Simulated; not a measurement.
Single points on Ag(IH)Br (C3H4AgBrN2).

```yaml
crystal:
  periodic: [false, false, false]
  atoms:
    - {symbol: Ag, position_ang: [-0.002726, 0.008887, -2.660058]}
    - {symbol: Br, position_ang: [-0.004916, 0.013705, -5.075932]}
    - {symbol: C, position_ang: [-0.000435, 0.003073, -0.584943]}
    - {symbol: C, position_ang: [-0.529596, 0.418332, 1.582849]}
    - {symbol: C, position_ang: [0.532862, -0.428578, 1.578634]}
    - {symbol: N, position_ang: [-0.825464, 0.657483, 0.258845]}
    - {symbol: N, position_ang: [0.825866, -0.658118, 0.252313]}
    - {symbol: H, position_ang: [-1.573434, 1.254169, -0.070932]}
    - {symbol: H, position_ang: [-1.085106, 0.858660, 2.405642]}
    - {symbol: H, position_ang: [1.089994, -0.875043, 2.397011]}
    - {symbol: H, position_ang: [1.572945, -1.252590, -0.083430]}
basis:
  gaussian: {orbitals: def2-SVP, initial_orbitals: start.molden}
hamiltonian: {xc: pbe, dispersion: d4}
scf: {omitted_lower_state_checks: [starts]}
output: {orbitals: {seedname: orbitals}}
```

The file start.molden holds the orbitals of an earlier run on this structure, at another level or in another basis.

```sh
$ dft run in.yaml --threads 4 --pin off --events-out ev --progress --plain --max-ram 4787MiB
```

Output, abridged:

```
Functional definition: PBE
1677 factors; their error is unknown
mean field evaluation 1: about -80172.5348 eV, gradient 1.2e1 eV
mean field evaluation 2: about -80172.7951 eV, gradient 2.6e-1 eV
mean field evaluation 4: about -80172.6753 eV, gradient 1.2e-3 eV
mean field -80172.67527529 eV, -2946.2914733757 hartree, gradient 1.6e-5 eV, S^2 0.000000; 0 other end points of the search recorded, 0 dependent functions left out
reference -80172.67532787 eV, -2946.2914753081 hartree; 45, 45 occupied and 108, 108 virtual orbitals, 1677 factors
Total energy: -80172.99759425 eV, -2946.3033183792 hartree
Checks for a lower state left out: starts
```

It took 2.9 s on 4 threads of Arm Neoverse V1 on a shared host.

The first input with `gaussian: {orbitals: STO-3G}`, `hamiltonian: {xc: hf}` (abridged; 0.95 s):

```
Functional definition: HF
mean field -215332.28739368 eV, -7913.3156042509 hartree, gradient 1.6e-5 eV, S^2 0.000000
Total energy: -215332.28739368 eV, -7913.3156042509 hartree
Checks for a lower state left out: starts
```

As the first input, with `hamiltonian: {xc: pbe0, dispersion: d4}` (abridged; 3.9 s):

```
Functional definition: PBE0
mean field -80174.92997275 eV, -2946.3743319792 hartree, gradient 3.8e-5 eV, S^2 0.000000
Total energy: -80175.20332202 eV, -2946.3843773797 hartree
Checks for a lower state left out: starts
```

First input, but with `gaussian: {orbitals: def2-TZVP, initial_orbitals: start.molden}`, `hamiltonian: {xc: {name: revPBE}, dispersion: d4}` (abridged; 4.9 s):

```
Functional definition: revPBE
mean field -80200.18769206 eV, -2947.3025360436 hartree, gradient 1.6e-5 eV, S^2 0.000000
Total energy: -80201.17141219 eV, -2947.3386870914 hartree
Checks for a lower state left out: starts
```

Geometry: PBE0-D4/def2-SVP.

In the def2 sets Ag takes a core potential, while STO-3G treats all electrons; there is no spin–orbit coupling.
